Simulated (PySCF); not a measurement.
## Ionisation energy of Rn⁵⁸⁺ by level of theory

Rn⁵⁸⁺ [Ar] 3d10 (1S) → Rn⁵⁹⁺ [Ar] 3d9 (2D), as a difference of total energies. All numbers are calculated (PySCF 2.14, scalar relativity by spin-free X2C-1e, in an even-tempered Gaussian basis (17 s from 16 bohr⁻², ratio 2.5; 13 p from 20 bohr⁻², ratio 2.5; 7 d from 20 bohr⁻², ratio 2.5; 4 f from 84 bohr⁻², ratio 2.7; 3 g from 130 bohr⁻², ratio 2.7)). Correlated levels: outer shells: [Ne] frozen; virtual orbitals above 40 to 60 times the deepest correlated orbital energy dropped. The calculations carry no spin-orbit coupling.

```csv
method,ionisation energy (eV)
UHF,6228.7
MP2 (outer shells),6230.4
SCS-MP2 (outer shells),6230.1
CCSD (outer shells),6230.3
CCSD(T) (outer shells),6230.3
```

Breit and QED terms and the two-electron picture change are absent.

The reference lies between the lowest fine-structure levels, while these numbers refer to the centres of the terms.

For comparison: 6169 ± 6 eV (theoretical estimate listed by NIST; NIST Atomic Spectra Database, ionization energies).
